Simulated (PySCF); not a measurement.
# Pa⁶⁶⁺: ionisation energy

Pa⁶⁶⁺ [Ar] 3d7 [3d3/2^4 3d5/2^3, M_J = 9/2] → Pa⁶⁷⁺ [Ar] 3d6 [3d3/2^4 3d5/2^2, M_J = 4], as a difference of total energies. Computed with PySCF 2.14 in an uncontracted even-tempered set (15 s from 23 bohr⁻², ratio 2.8; 13 p from 29 bohr⁻², ratio 2.8; 8 d from 29 bohr⁻², ratio 2.8; 3 f from 100 bohr⁻², ratio 3), with the two-component X2C-1e Hamiltonian. Correlated levels: [Ne] frozen; the 72 highest virtual spinors dropped. "Screened" scales the spin-orbit matrix elements by Boettger's factors to mimic the two-electron term; Breit and QED terms are absent.

| method | ionisation energy (eV) |
| --- | --- |
| GHF (spin-free) | 7759.7 |
| GMP2 (spin-free) | 7760.6 |
| GHF (screened spin-orbit) | 7696.9 |
| GMP2 (screened spin-orbit) | 7697.0 |

Breit and QED terms and the two-electron picture change are absent.

The spin-free rows relax to the high-spin LS determinant and lack the spin-orbit shift.

The labels give the starting determinants; with spin-orbit coupling the two ends relaxed to ⟨J²⟩ = 24.75, ⟨L²⟩ = 16.62, ⟨S²⟩ = 2.49 and ⟨J²⟩ = 20.00, ⟨L²⟩ = 13.84, ⟨S²⟩ = 2.74.

For comparison: 7690 ± 40 eV (theoretical estimate listed by NIST; NIST Atomic Spectra Database, ionization energies).
